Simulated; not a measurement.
Species: Pa XXI. Configuration: [Xe] 4f14 5d3. Method: scalar-relativistic Kohn-Sham, PBE, spin-unpolarised, spherical densities, point nucleus; computed with a radial shooting solver on a logarithmic mesh with Libxc functionals.

Normalised radial functions P(r) = r R(r), r in bohr:

```
   r/bohr * 5s (the largest magnitude, 1.51, reaches the edge; | marks zero)
0.0006317                             | *
0.0008225                             | *
  0.00108                             |  *
 0.001406                             |  *
 0.001831                             |   *
 0.002403                             |   *
 0.003129                             |    *
 0.004107                             |    *
 0.005348                             |    *
 0.007019                             |    *
  0.00914                             |   *
   0.0119                             |  *
  0.01562                             *
  0.02034                          *  |
   0.0267                       *     |
  0.03477                     *       |
  0.04563                      *      |
  0.05942                           * |
  0.07737                             |    *
   0.1016                             |          *
   0.1322                             |        *
   0.1736                           * |
    0.226               *             |
   0.2967               *             |
   0.3863                             | *
    0.503                             |                    *
   0.6603                             |                          *
   0.8597                             |                  *
    1.128                             |      *
    1.469                             |*
    1.929                             *
    2.511                             *
```

5s: eigenvalue -692.51 eV, 4 radial nodes at r = 0.0157, 0.0645, 0.167, 0.378 bohr, <r> = 0.657 bohr, 90 % of the charge inside 0.920 bohr.

Time and hardware: the run behind this needed 0.16 s (wall time) on one thread (processor not recorded).
